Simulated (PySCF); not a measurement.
# `CSC[SiH3]`, C2H8SSi

Cartesian coordinates in Å; atom numbers follow the order of the lines, from 1:
```xyz
12

C     2.296    0.327    0.262
S     0.795   -0.057    1.213
C    -0.423    0.002   -0.136
Si   -2.170   -0.369    0.531
H     2.197    1.310   -0.191
H     2.448   -0.432   -0.500
H     3.123    0.321    0.964
H    -0.121   -0.730   -0.885
H    -0.372    0.995   -0.582
H    -2.520    0.639    1.528
H    -2.179   -1.709    1.113
H    -3.074   -0.297   -0.621
```

The calculation used GIAO PBE0/pcSseg-1 magnetisability, rotational g tensor and spin-rotation constants, non-relativistic, gas phase (PySCF 2.14.0). Geometry: GFN2-xTB.

Question: How diamagnetic is it, and how anisotropic?

Answer: Isotropic -1077 × 10⁻³⁰ J/T², or -64.9 × 10⁻⁶ cm³/mol; principal values -1128, -1073, -1030 × 10⁻³⁰ J/T², anisotropy 86 × 10⁻³⁰ J/T² (root of half the summed squared differences of the principal values). The susceptibility is in cgs units.

Question: Split it along the inertial axes a, b, c into diamagnetic and paramagnetic parts about the centre of mass, with the quadrupole moment.

Answer: 
| axis | χ (10⁻⁶ cm³/mol) | diamagnetic (10⁻⁶ cm³/mol) | paramagnetic (10⁻⁶ cm³/mol) | summed x² of all electrons (Å²) | quadrupole Θ (D Å) |
| --- | --- | --- | --- | --- | --- |
| a | -67.8 | -180.4 | 112.6 | 160.0 | +4.30 |
| b | -64.8 | -743.0 | 678.2 | 27.4 | -1.90 |
| c | -62.0 | -795.4 | 733.4 | 15.1 | -2.40 |

Anisotropies 2χaa − χbb − χcc = -8.8 and 2χbb − χaa − χcc = +0.3 × 10⁻⁶ cm³/mol. Θ is traceless in Buckingham's convention.

Question: And the rotational g tensor?

Answer: 
```
axis  rotational constant (GHz)        g  nuclear part  electronic part
   a                    14.6726  -0.0578        0.7181          -0.7759
   b                     1.8827  -0.0069        0.5930          -0.5998
   c                     1.7388  -0.0084        0.5907          -0.5991
```
Asymmetric top; isotopes 12C, 1H, 32S, 28Si; no vibrational averaging.

Timing: the PySCF run behind this (12 atoms in its input) needed 13 s (wall time) on one thread of Arm Neoverse V1, with a peak memory of 0.55 GiB. The host was shared with other jobs.
